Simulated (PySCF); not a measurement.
A series of related compounds: `[H][Al-]([H])([H])[H]`, [AlH$_{4}$]-; [Al(CCH)4]- (SMILES C#[C][Al-]([C]#C)([C]#C)[C]#C); [AlBr4]-, [AlBr$_{4}$]-.

[PySCF 2.14: shielding tensors at B3LYP/pcSseg-1 (pcSseg-2 on Al) (GIAO); PBE0-D3(BJ)/def2-SVP structure; non-relativistic; no solvent; a single conformation; equivalent nuclei averaged]

Chemical shifts δ = σref − σ; ²⁷Al against [Al(H2O)6]3+, all at this level.

**Question.** How does the ²⁷Al shift change along the series?

**Answer.** 
```json
{"compound": "[AlH4]-", "change": "base", "δ (ppm)": "87.9", "HOMO–LUMO gap (eV)": "7.55"}
{"compound": "[Al(CCH)4]-", "change": "ligand (all four): H to CCH", "δ (ppm)": "83.6", "HOMO–LUMO gap (eV)": "7.29"}
{"compound": "[AlBr4]-", "change": "ligand (all four): H to Br", "δ (ppm)": "151.0", "HOMO–LUMO gap (eV)": "7.60"}
```

Relativistic effects, spin–orbit coupling among them, are left out; they matter for Br and for the light atoms bonded to it.

Run times: 3 timed runs behind this (B3LYP/pcSseg-1 Al:pcSseg-2 NMR shielding; inputs of 5 to 13 atoms) took 0.9 to 37 s of wall time each, on one thread of Arm Neoverse V1 (where recorded). Some hosts were shared with other jobs.
